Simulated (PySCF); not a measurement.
## Magnetic susceptibility: `CC#[N]->[Mg]([Br])([Br])<-[N]#CC`, C4H6Br2MgN2

Cartesian coordinates in Å; atom numbers follow the order of the lines, from 1:
```xyz
15

Mg    0.849   -0.014    0.602
Br    0.621    1.290    2.618
Br    2.650   -1.338   -0.304
N     0.110    1.593   -0.749
C    -0.177    2.645   -0.398
C    -0.527    3.942    0.071
H    -0.395    3.951    1.155
H    -1.566    4.159   -0.171
H     0.122    4.691   -0.381
N    -0.698   -1.585    0.333
C    -0.486   -2.635   -0.072
C    -0.190   -3.931   -0.579
H     0.876   -3.962   -0.816
H    -0.770   -4.120   -1.482
H    -0.419   -4.687    0.171
```

Method: PySCF, GIAO OLYP/def2-SVP magnetisability, rotational g tensor and spin-rotation constants, non-relativistic, gas phase. Geometry: GFN2-xTB.

The calculation is non-relativistic, which matters for the atoms heavier than Zn.

(1) What are the magnetisability and the molar susceptibility?

(2) Split it along the inertial axes a, b, c into diamagnetic and paramagnetic parts about the centre of mass, with the quadrupole moment.

(3) And the rotational g tensor?

## Answers

(1) Isotropic -2217 × 10⁻³⁰ J/T², or -133.5 × 10⁻⁶ cm³/mol; principal values -2404, -2124, -2122 × 10⁻³⁰ J/T², anisotropy 281 × 10⁻³⁰ J/T² (root of half the summed squared differences of the principal values). The susceptibility is in cgs units.

(2) 
| axis | χ (10⁻⁶ cm³/mol) | diamagnetic (10⁻⁶ cm³/mol) | paramagnetic (10⁻⁶ cm³/mol) | summed x² of all electrons (Å²) | quadrupole Θ (D Å) |
| --- | --- | --- | --- | --- | --- |
| a | -144.7 | -1501.2 | 1356.5 | 621.1 | +23.60 |
| b | -127.9 | -3385.8 | 3257.8 | 176.9 | -11.80 |
| c | -127.9 | -3385.8 | 3257.8 | 176.9 | -11.80 |

Anisotropies 2χaa − χbb − χcc = -33.5 and 2χbb − χaa − χcc = +16.8 × 10⁻⁶ cm³/mol. Θ is traceless in Buckingham's convention.

(3) 
```
axis  rotational constant (GHz)        g  nuclear part  electronic part
   a                     0.7982  +0.0021        0.5108          -0.5087
   b                     0.3340  +0.0015        0.5128          -0.5113
   c                     0.3339  +0.0015        0.5126          -0.5110
```
Prolate top; isotopes 79Br, 12C, 1H, 24Mg, 14N; no vibrational averaging.

Time and hardware: the PySCF run behind this (15 atoms in its input) took 51 s of wall time on one thread of AMD EPYC 7R13, with a peak memory of 0.86 GiB. The host was shared with other jobs, which can slow a run.
